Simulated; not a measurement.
Calculated with an electronic-structure code (gas phase, PBE0-D4/def2-TZVP geometries, no zero-point term in ΔE). CCSD(T)/CBS adds triple-zeta CCSD(T) − MP2 to the extrapolated MP2 energy (def2 sets, frozen cores). This one scheme is used for every species. Functionals use def2-TZVPP. For Se outer-core shells are correlated without core-valence functions, which leaves a few kJ/mol of doubt a bond. Scalar relativity is left out up to krypton. Each species was taken in one conformer, which may not be the lowest. Close contacts that the SMILES don't draw, and that count in the energies: Al···F 2.01 Å in `FC[Se][AlH2]`.

`FC[Se][AlH2]` + SiH₄ → `FC[Se][SiH3]` + `[AlH3]`  (formal exchange of groups at the Se–Al bond)

```csv
level,ΔE (eV)
PBE,0.69
MP2/def2-QZVPP,0.81
SCS-MP2/def2-QZVPP,0.80
MP2/CBS(def2),0.80
```

What does CCSD(T)/CBS give? (An estimate is asked.)

The program gave: +0.80 eV. The listed levels differ from it by -0.11, 0.01, 0.00, 0.00 eV.

Largest T1 diagnostic among the species: 0.011.

In def2-TZVPP, CCSD(T) changes the Hartree–Fock value by +0.08 eV (the triples alone add +0.01 eV) and MP2 changes it by +0.08 eV.

CCSD(T)/CBS has its own doubt, a few kJ/mol and more with outer-core shells, so smaller differences from it don't rank the levels.

Wall times of runs on species here (4 to 9 atoms): PBE0-D4/def2-TZVPP single point (4 runs), 0.35 to 2.5 s each; CCSD(T)/def2-TZVPP single point (4 runs), 0.85 to 84 s each. They ran on 2 to 4 threads of AMD EPYC 7B13 or Arm Neoverse V1 (where recorded). Some hosts were shared, so the times are rough. The program was a development build.
